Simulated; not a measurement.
System: C₃H₈BS, net charge 0, doublet state. It need not be the lowest isomer of its formula. 
Geometry from a B3LYP-D3(BJ)/def2-TZVP optimisation:
```
B
C 1 1.5183
H 2 1.0852 1 123.52
H 2 1.0855 3 114.24 1 180.00
C 1 1.5742 2 124.02 3 180.00
H 5 1.0913 1 112.24 2 0.00
H 5 1.0946 6 107.61 1 123.16
H 5 1.0946 6 107.61 7 113.68
S 1 1.8057 2 113.74 3 0.00
C 9 1.8192 1 105.41 2 -180.00
H 10 1.0878 9 107.49 1 180.00
H 10 1.0882 11 109.26 9 120.11
H 10 1.0882 11 109.26 12 119.79
```
Charge 0, spin multiplicity 2.

Dipole moments at this geometry, in debye (magnitudes).

```json
[
 {"level": "PBE/def2-TZVPD", "program": "unnamed code", "dipole (D)": "1.34"},
 {"level": "BLYP/def2-TZVPD", "program": "unnamed code", "dipole (D)": "1.32"},
 {"level": "r2SCAN/def2-TZVPD", "program": "unnamed code", "dipole (D)": "1.34"},
 {"level": "B3LYP/def2-TZVPD", "program": "unnamed code", "dipole (D)": "1.24"},
 {"level": "PBE0/def2-TZVPD", "program": "unnamed code", "dipole (D)": "1.26"},
 {"level": "BHLYP/def2-TZVPD", "program": "unnamed code", "dipole (D)": "1.23"},
 {"level": "r2SCANh/def2-TZVPD", "program": "unnamed code", "dipole (D)": "1.31"},
 {"level": "r2SCAN0/def2-TZVPD", "program": "unnamed code", "dipole (D)": "1.30"},
 {"level": "HSE06/def2-TZVPD", "program": "unnamed code", "dipole (D)": "1.26"},
 {"level": "LC-wPBE/def2-TZVPD", "program": "unnamed code", "dipole (D)": "1.25"},
 {"level": "wB97M-V/def2-TZVPD", "program": "unnamed code", "dipole (D)": "1.16"},
 {"level": "wB97X-V/def2-TZVPD", "program": "unnamed code", "dipole (D)": "…"},
 {"level": "CCSD(T)/aug-cc-pV(D+d)Z", "program": "unnamed code", "dipole (D)": "…"}
]
```

Fill in the missing entries.


- wB97X-V/def2-TZVPD, dipole (D): 1.23
- CCSD(T)/aug-cc-pV(D+d)Z, dipole (D): 1.20
